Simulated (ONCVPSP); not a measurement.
Np: ONCV pseudisation with PBE, scalar-relativistic reference atom.

```json
{"Element": "neptunium (Np)", "Generator": "ONCVPSP 4.0.1", "Type": "optimised norm-conserving Vanderbilt (ONCV)", "Functional": "PBE", "Relativity": "scalar-relativistic", "Frozen core": "[Xe] 4f14 5d10", "Valence charge": "15", "Reference configuration": "5f4 6s2 6p6 6d1.5 7s1.5", "Partial waves": "6s+7s: rc 2.05 bohr, ncon 3, nbas 6, qcut 5.3 1/bohr, 2 projectors; 6p: rc 2.00 bohr, ncon 4, nbas 9, qcut 3.6 1/bohr, 1 projector; 6d: rc 2.65 bohr, ncon 4, nbas 9, qcut 3.8 1/bohr, 3 projectors, debl 2 Ha; 5f: rc 1.30 bohr, ncon 3, nbas 6, qcut 9.2 1/bohr, 2 projectors, debl 3.4 Ha", "Local potential": "polynomial inside 1.20 bohr (lpopt 5, dvloc0 1 Ha)", "Core correction": "Teter function, fcfact 5.25, rcfact 1.15"}
```

Problem. Estimate the cutoffs (Ha) at which the residual kinetic energy of the hardest occupied pseudo-wave falls to 1 and 0.1 mHa per electron.

Solution. 50 Ha and 117 Ha.

Problem. Does the potential have ghost states?

Solution. Ghosts flagged at negative energy: s at -174.9 eV, p at -69.9 eV; GHOST(+) flagged for d at 165.9 eV. A true bound ghost makes a file unfit for plane-wave use.

Problem. Which valence shell sets the plane-wave cutoff?

Solution. 5f: 50 Ha for 1 mHa per electron, against 39 Ha for 6p.

Problem. Tests: 5f4 6s2 6p6 6d1 7s2; 5f4 6s2 6p6 6d1 7s1; 5f4 6s2 6p6 6d1 7s0; 5f5 6s2 6p6 6d0 7s1. Which has the largest error in its energy relative to the reference configuration, and how large is it?

Solution. 5f5 6s2 6p6 6d0 7s1, with -121 meV (all-electron minus pseudo) on +4.25 eV.

Timing: the ONCVPSP run behind this took 7.3 s of wall time on one thread (processor not recorded).
